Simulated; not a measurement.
Ra80+, 8 electrons, occupied as [He] 2s2 2p4. Calculated with a radial shooting solver on a logarithmic mesh with Libxc functionals: Dirac Kohn-Sham, PBE, spin-unpolarised, spherical densities, finite nucleus; open shells fill j = l - 1/2 first; Fermi nuclear charge, rms radius 5.7211 fm.

Unscreened Slater integrals over Kohn-Sham orbitals (hartree). Large and small components are both included.

| integral | value |
|---|---|
| F0(2p3/2,2p3/2) | 15.932 |
| F2(2p3/2,2p3/2) | 7.5913 |
| F0(2p3/2,2p1/2) | 17.254 |
| G2(2p3/2,2p1/2) | 7.2310 |
| F0(2p3/2,2s1/2) | 15.503 |
| G1(2p3/2,2s1/2) | 8.7570 |
| F0(2p3/2,1s1/2) | 21.683 |
| G1(2p3/2,1s1/2) | 3.6055 |
| F0(2p1/2,2p1/2) | 19.114 |
| F0(2p1/2,2s1/2) | 16.756 |
| G1(2p1/2,2s1/2) | 8.3255 |
| F0(2p1/2,1s1/2) | 26.774 |
| G1(2p1/2,1s1/2) | 4.3724 |
| F0(2s1/2,2s1/2) | 15.368 |
| F0(2s1/2,1s1/2) | 22.505 |
| G0(2s1/2,1s1/2) | 2.9375 |
| F0(1s1/2,1s1/2) | 65.861 |

The calculation behind this took 0.03 s on one thread (processor not recorded).
